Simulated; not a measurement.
The numbers below are computed, except where a source is named.
Ho4+, 63 electrons, occupied as [Xe] 4f9. Code: a radial shooting solver on a logarithmic mesh with Libxc functionals. Model: Dirac Kohn-Sham, PBE, spin-unpolarised, spherical densities, finite nucleus; open shells fill j = l - 1/2 first; Fermi nuclear charge, rms radius 5.2022 fm.

Unscreened Slater integrals over Kohn-Sham orbitals (cm^-1). Large and small components are both included. Empty in this configuration: 5d3/2.

\begin{tabular}{lr}
integral & value \\ \hline
F0(4f7/2,4f7/2) & 270960 \\
F2(4f7/2,4f7/2) & 129090 \\
F4(4f7/2,4f7/2) & 81040 \\
F6(4f7/2,4f7/2) & 58314 \\
F0(4f7/2,4f5/2) & 272620 \\
F2(4f7/2,4f5/2) & 129920 \\
F4(4f7/2,4f5/2) & 81567 \\
G2(4f7/2,4f5/2) & 129570 \\
G4(4f7/2,4f5/2) & 81361 \\
G6(4f7/2,4f5/2) & 58550 \\
F0(4f7/2,5p3/2) & 166680 \\
F2(4f7/2,5p3/2) & 56125 \\
G2(4f7/2,5p3/2) & 27153 \\
G4(4f7/2,5p3/2) & 21459 \\
F0(4f7/2,5p1/2) & 175050 \\
G4(4f7/2,5p1/2) & 24869 \\
F0(4f7/2,5d3/2) & 133010 \\
F2(4f7/2,5d3/2) & 35343 \\
G3(4f7/2,5d3/2) & 13418 \\
G5(4f7/2,5d3/2) & 10333 \\
F0(4f5/2,4f5/2) & 274300 \\
F2(4f5/2,4f5/2) & 130770 \\
F4(4f5/2,4f5/2) & 82116 \\
F0(4f5/2,5p3/2) & 167050 \\
F2(4f5/2,5p3/2) & 55681 \\
G2(4f5/2,5p3/2) & 26517 \\
G4(4f5/2,5p3/2) & 21032 \\
F0(4f5/2,5p1/2) & 175470 \\
G2(4f5/2,5p1/2) & 31282 \\
F0(4f5/2,5d3/2) & 133200 \\
F2(4f5/2,5d3/2) & 34955 \\
G1(4f5/2,5d3/2) & 15548 \\
G3(4f5/2,5d3/2) & 13099 \\
F0(5p3/2,5p3/2) & 138170 \\
F2(5p3/2,5p3/2) & 74946 \\
F0(5p3/2,5p1/2) & 142140 \\
G2(5p3/2,5p1/2) & 76140 \\
F0(5p3/2,5d3/2) & 118150 \\
F2(5p3/2,5d3/2) & 59926 \\
G1(5p3/2,5d3/2) & 72686 \\
G3(5p3/2,5d3/2) & 45212 \\
F0(5p1/2,5p1/2) & 146610 \\
F0(5p1/2,5d3/2) & 120340 \\
G1(5p1/2,5d3/2) & 68667 \\
F0(5d3/2,5d3/2) & 105580 \\
F2(5d3/2,5d3/2) & 56166 \\
\end{tabular}

Time and hardware: the calculation behind this took 0.18 s (wall time) on one thread (processor not recorded).
